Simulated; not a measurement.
All-electron atom: Th in [Rn] 6d3 7s1 (not the ground configuration). All-electron calculation, scalar-relativistic Kohn-Sham, BLYP, spin-polarised, spherical densities, point nucleus; open shells are filled with parallel spins first (spin-orbit coupling, left out, can overturn this in heavy ions). Program: a radial shooting solver on a logarithmic mesh with Libxc functionals.

Local quantities along the radius. ELF = 1/(1 + alpha^2) is the electron localisation function; alpha = (tau - tau_W)/tau_unif compares the Pauli kinetic energy density with that of the uniform gas (summed over spins). tau is taken from the large components.

```
   r/bohr * ELF (the largest magnitude, 1, reaches the edge; | marks zero)
0.0005596 |                                                      *
0.0007707 |                                                      *
 0.001061 |                                                      *
 0.001462 |                                                      *
 0.002013 |                                                      *
 0.002772 |                                                      *
 0.003817 |                                                      *
 0.005257 |                                                      *
 0.007182 |                                                    *
  0.00989 |                                               *
  0.01362 |                                *
  0.01876 |                  *
  0.02583 |                       *
  0.03557 |                                     *
  0.04899 |                                      *
  0.06746 |                      *
   0.0929 |                        *
   0.1279 |                                      *
   0.1762 |                       *
   0.2426 |                      *
   0.3341 |                                      *
   0.4601 |                       *
   0.6337 |                        *
   0.8727 |                                  *
    1.192 |                  *
    1.642 |                              *
    2.261 |                              *
    3.114 |                      *
    4.288 |                       *
    5.905 |             *
    8.132 | *
     11.2 *
```

On this mesh the ELF has minima near r = 0.019, 0.079, 0.21, 0.54, 1.2 bohr, which separate the shells, and maxima near 0.042 (0.74), 0.13 (0.71), 0.33 (0.72), 0.74 (0.64), 1.9 (0.64), 4.3 (0.44).

Cost: the run behind this needed 0.43 s on one thread of Arm Neoverse N1. The host was shared with other jobs, which can slow a run.
